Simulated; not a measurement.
Reactions of C2H7BF2Si, SMILES `C[SiH2]CB(F)F`.

Calculated with an electronic-structure code (gas phase, PBE0-D4/def2-TZVP geometries, no zero-point term in ΔE). CCSD(T)/CBS is the MP2 limit (def2-TZVPP, def2-QZVPP) plus CCSD(T) − MP2 in def2-TZVPP, frozen cores. Functionals use def2-TZVPP. For As, Se outer-core shells are correlated without core-valence functions, which leaves a few kJ/mol of doubt a bond. Scalar relativity is left out up to krypton. Each species was taken in one conformer, which may not be the lowest.

```tsv
reaction	PBE0-D4 (kJ/mol)	B2PLYP (kJ/mol)	MP2/CBS(def2) (kJ/mol)	ωB97M-V (kJ/mol)	CCSD(T)/CBS(def2) (kJ/mol)
`C[SiH2]CB(F)F` + `CBC(C)C` → `CC(C)B(F)F` + `CBC[SiH2]C`	-7	-7	-7	-7	-7
`C[SiH2]CB(F)F` + `CC(=O)O` → `CC(=O)OB(F)F` + `C[SiH2]C`	-58	-68	-61	-63	-63
`C[SiH2]CB(F)F` + `O[SiH2]N[SiH3]` → `C[SiH2]N[SiH2]O` + `FB(F)C[SiH3]`	-2	-3	-2	-2	-2
`C[SiH2]CB(F)F` + `BN[SiH3]` → `BN([SiH3])[SiH2]C` + `CB(F)F`	-35	-39	-43	-38	-41
`C[SiH2]CB(F)F` + `CBCC` → `CBC[SiH2]C` + `CCB(F)F`	-6	-7	-7	-6	-7
`C[SiH2]CB(F)F` + `C[Se][AsH2]` → `C[Se]B(F)F` + `C[SiH2]C[AsH2]`	36	35	28	35	30
```

Largest T1 diagnostic: 0.015, for `CC(=O)O`.

Wall-clock times of runs on species here: PBE0-D4/def2-TZVP vibrational analysis (12 runs), 32 s to 4.8 min each. They ran on 2 to 4 threads of various AMD EPYC, Arm Neoverse and Intel Xeon processors (where recorded), plus one NVIDIA H100 GPU for 2 of the runs. Some shared hosts and GPUs; development build.
